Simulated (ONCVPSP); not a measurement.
## LDA (Perdew-Wang 92) ONCV dataset for K, scalar-relativistic all-electron reference.

```json
{
  "Element": "K (Z = 19)",
  "Generator": "ONCVPSP 4.0.1",
  "Type": "optimised norm-conserving Vanderbilt (ONCV)",
  "Functional": "LDA (Perdew-Wang 92)",
  "Relativity": "scalar-relativistic",
  "Frozen core": "[Ar]",
  "Valence charge": "1",
  "Reference configuration": "3d0.5 4s0.5",
  "Partial waves": "4s: rc 3.20 bohr, ncon 4, nbas 7, qcut 1.7 1/bohr, 1 projector; p scattering state at 0.12 Ha: rc 3.45 bohr, ncon 5, nbas 7, qcut 2.6 1/bohr, 2 projectors, debl 2.8 Ha; 3d: rc 4.00 bohr, ncon 5, nbas 8, qcut 2.6 1/bohr, 2 projectors, debl 3.5 Ha",
  "Local potential": "polynomial inside 2.90 bohr (lpopt 5, dvloc0 6 Ha)",
  "Core correction": "none"
}
```

All-electron outer shells of the reference configuration (LDA (PZ), scalar-relativistic, ld1.x):

| shell | level (eV) | outermost node (bohr) | outermost maximum (bohr) |
| --- | --- | --- | --- |
| 3p | -19.76 | 0.45 | 1.15 |
| 4s | -2.95 | 1.58 | 3.93 |
| 3d | -0.42 | – | 7.34 |

Q: Does the generator finish with these settings?

A: No. ONCVPSP 4.0.1 stopped with "test_data: must have ncon+3 <= nbas <= ncon+5, l= 1": the input breaks a rule of the program on the basis size: nbas must lie between ncon + 3 and ncon + 5.

Timing: the ONCVPSP run behind this lasted 0.01 s of wall time on one thread (processor not recorded).
